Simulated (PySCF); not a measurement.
# Unknown compound

The spectra below were simulated for a compound C5H11NO2Si.

¹H NMR (400 MHz, computed): δ 5.70 (br, 1H), 4.31 (br, 1H), 4.29 (m, 3H), 4.20 (m, 1H), 3.78 (s, 3H), 2.97 (s, 2H).

¹³C{¹H} NMR (computed): δ 173.7 (C), 168.7 (C), 84.6 (CH), 55.3 (CH3), 47.5 (CH2).

Relativity neglected, fast rotation and ring inversion assumed for equivalent nuclei, gas phase, one conformer. GFN2-xTB structure; shieldings: GIAO PBE0/pcSseg-1; PySCF 2.14.0 with density-fitted response routines.

δ = σ(ref) − σ, references computed at the same level: ¹H (σ = 31.72 ppm), ¹³C (σ = 186.93 ppm) vs TMS.

**Question.** Which of these isomers gave the spectra?
A. C=CO[Si@@H](O)[C@@H]1CCN1
B. C/C(=N/[SiH3])[C@@H](C)OC=O
C. CO[SiH](C#CCN)OC
D. C/C(=N\[SiH3])[C@H](C)OC=O
E. CO[SiH2]C(=O)NC1CC1
F. CO/C(=C/[SiH3])CC(N)=O

**Answer.** F. 

Rings plus π bonds: 2 (no ring in the answer). 5 carbon signals for 5 carbons: no two carbons are equivalent. Carbon types of the structure: 2 × C, 1 × CH, 1 × CH2, 1 × CH3, leaving 5 H on heteroatoms. δC 173.7: alkene carbon bearing oxygen; an sp2 carbon further deshielded by the attached heteroatom. δC 168.7: amide carbonyl carbon; lone-pair donation from the attached heteroatom keeps it upfield of a ketone carbonyl. δC 84.6: β carbon of an enol-ether or enamine type C=C; the O or N lone pair pushes π density onto this β carbon and shields it. δC 55.3: methyl carbon bonded to O; deshielded by the electronegative neighbour. δC 47.5: sp3 CH2 α to a carbonyl; the adjacent C=O deshields it moderately.

The others: C=CO[Si@@H](O)[C@@H]1CCN1 would give 9 signals for carbon-bound and other non-exchanging H, not 4; CO[SiH](C#CCN)OC would give 4 carbon signals, not 5; CO[SiH2]C(=O)NC1CC1 would give 4 carbon signals, not 5; C/C(=N\[SiH3])[C@H](C)OC=O would give 5 signals for carbon-bound and other non-exchanging H, not 4; C/C(=N/[SiH3])[C@@H](C)OC=O would give 5 signals for carbon-bound and other non-exchanging H, not 4.

The OH or NH signal is concentration- and solvent-dependent in practice; the value given is the gas-phase one. The two substituents on the amide-type nitrogen aren't averaged: C–N rotation is slow on the NMR time scale. Shifts are as computed. Against solution values, carbons near 30 ppm lie about +3 ppm off and those near 130 ppm about +5 ppm. Of 1211 compounds with measured shifts, 218 miss one by over three times the rms of a fit or turn the order of signals round; such compounds aren't used in these exercises. The C=O carbon of an acid or of an amide with N–H lies up to 10 ppm further downfield in solution, through hydrogen bonding that the calculation lacks. No couplings were computed; multiplicities are counted from neighbouring protons, with m where these are inequivalent, close in shift, in a saturated or five-membered ring or joined by F or P, and br s for small geminal =CH2 splittings.

Time and hardware: 6 timed runs behind this (PBE0/pcSseg-1 NMR shielding; inputs of 20 atoms) needed 36 to 76 s of wall time each (median 60 s), on one thread of various Arm Neoverse and Intel Xeon processors. The hosts were shared with other jobs, which can slow a run.
